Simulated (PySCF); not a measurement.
A species of formula C7H7NOS has this rotational fingerprint, computed with PBE0/pcSseg-1 in PySCF (dipole) on a GFN2-xTB geometry, gas phase:

```
Rotational constants : A = 3030, B = 778.0, C = 655.2 MHz
Dipole components    : |μa| = 1.13 D, |μb| = 0.10 D, |μc| = 0.43 D
Inertial defect      : -45.11 u·Å²
κ                    : -0.90
```

**Question.** Which candidate fits, each taken in the one conformer that was computed?
A. `[NH2:1][CH2:2][c:3]1[cH:4][c:5]2[o:6][cH:7][cH:8][c:9]2[s:10]1` with H–N1–C2–C3 58° and -61°, N1–C2–C3–C4 -89°
B. `[CH2:1]=[C:2]([CH:3]=[O:4])[CH2:5][C:6]#[C:7][C:8]([NH2:9])=[S:10]` with C1–C2–C3–O4 -179°, C1–C2–C5–C6 116°, C7–C8–N9–H 180° and 0°
C. `[O:1]=[CH:2][NH:3][C:4](=[S:5])[C:6]#[C:7][CH:8]1[CH2:9][CH2:10]1` with O1–C2–N3–C4 0°, C2–N3–C4–S5 180°
D. `[CH2:1]=[CH:2][c:3]1[cH:4][o:5][c:6]([NH2:7])[cH:8][c:9]1=[S:10]` with C1–C2–C3–C4 -18°

**Answer.** A. It is NCc1cc2occc2s1, an asymmetric top, point group C1. The candidates at the same level (rigid rotor, commonest isotopes):

```csv
SMILES,A (MHz),B (MHz),C (MHz),μa (D),μb (D),μc (D),Δ (u·Å²),point group,rotor
NCc1cc2occc2s1,3030,778.0,655.2,1.13,0.10,0.43,-45.11,C1,asymmetric top
C=C(C=O)CC#CC(N)=S,2232,517.3,452.2,4.46,0.73,0.56,-85.97,C1,near-prolate asymmetric top
C=Cc1coc(N)cc1=S,1653,960.5,608.9,5.31,3.63,0.67,-1.98,C1,asymmetric top
O=CNC(=S)C#CC1CC1,1785,671.8,507.3,1.34,1.84,0.00,-39.28,Cs,asymmetric top
```

`C=Cc1coc(N)cc1=S` has A 45 % too low; `C=C(C=O)CC#CC(N)=S` has B 34 % too low; `O=CNC(=S)C#CC1CC1` has A 41 % too low. No structure here is proved a minimum.

Run times: 4 timed runs behind this (PBE0/pcSseg-1 NMR shielding; inputs of 17 atoms) took 36 s to 2 min of wall time each, on one thread of Arm Neoverse V2 or Intel Xeon at 2.7 GHz (where recorded). Some hosts were shared with other jobs.
